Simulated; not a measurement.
Reactions of C3H7Cl3Si, SMILES `CC(C)[Si](Cl)(Cl)Cl`.

Gas-phase electronic energies from the program, PBE0-D4/def2-TZVP geometries. CBS: MP2 limit from def2 TZ/QZ plus the TZ coupled-cluster correction, frozen cores. This one scheme is used for every species. Functionals use def2-TZVPP. B3LYP here is the variant with VWN-RPA as its local correlation; programs differ in this. For Ga outer-core shells are correlated without core-valence functions, which leaves a few kJ/mol of doubt a bond. Scalar relativity is left out up to krypton. One conformer a species, not always the lowest.

```tsv
reaction	B3LYP-D4 (kJ/mol)	MP2/CBS(def2) (kJ/mol)
`CC(C)[Si](Cl)(Cl)Cl` + `OB(O)Cl` → `CC(C)OB(O)Cl` + trichlorosilane	72	86
`CC(C)[Si](Cl)(Cl)Cl` + `C=CN[SiH2]Cl` → `Cl[SiH2]N[Si](Cl)(Cl)Cl` + `C=CC(C)C`	-67	-78
`CC(C)[Si](Cl)(Cl)Cl` + `F[SiH](F)S[SiH2]Cl` → `Cl[SiH2]S[Si](Cl)(Cl)Cl` + `CC(C)[SiH](F)F`	13	15
`CC(C)[Si](Cl)(Cl)Cl` + `[OH][GaH][Cl]` → `CC(C)[O][GaH][Cl]` + trichlorosilane	77	94
`CC(C)[Si](Cl)(Cl)Cl` + CH₃NH₂ → `CN[Si](Cl)(Cl)Cl` + propane	-65	-61
`CC(C)[Si](Cl)(Cl)Cl` + `C=CSC` → `C=CS[Si](Cl)(Cl)Cl` + `CC(C)C`	-51	-55
`CC(C)[Si](Cl)(Cl)Cl` + `CC(C)[Si](Cl)(C(C)C)C(C)C` → 2 `CC(C)[Si](Cl)(Cl)C(C)C`	-18	-18
`CC(C)[Si](Cl)(Cl)Cl` + CH₃OH → `CO[Si](Cl)(Cl)Cl` + propane	-104	-99
`CC(C)[Si](Cl)(Cl)Cl` + `N=C=O` → `O=C=N[Si](Cl)(Cl)Cl` + propane	-82	-80
`CC(C)[Si](Cl)(Cl)Cl` + `CC(C)N` → `CC(C)N[Si](Cl)(Cl)Cl` + propane	-69	-64
```

(1) Give the CCSD(T)/CBS values in the same order. (Best estimate.)

Largest T1 diagnostic: 0.018, for `N=C=O`.

Answers

(1) The calculation gave: 76, -77, 16, 83, -62, -52, -17, -101, -79, -64 kJ/mol.

Wall-clock times of runs on species here (4 to 32 atoms): PBE0-D4/def2-TZVPP single point (26 runs), 1.1 to 18 s each on 2 to 11 threads, plus one NVIDIA H100 GPU for 10 of the runs; PBE0-D4/def2-TZVP vibrational analysis (18 runs), 16 s to 4 min each on 2 to 8 threads, plus one NVIDIA H100 GPU for 3 of the runs. They ran on various AMD EPYC, Arm Neoverse and Intel Xeon processors (where recorded). Some hosts and some GPUs were shared, and the program was a development build.
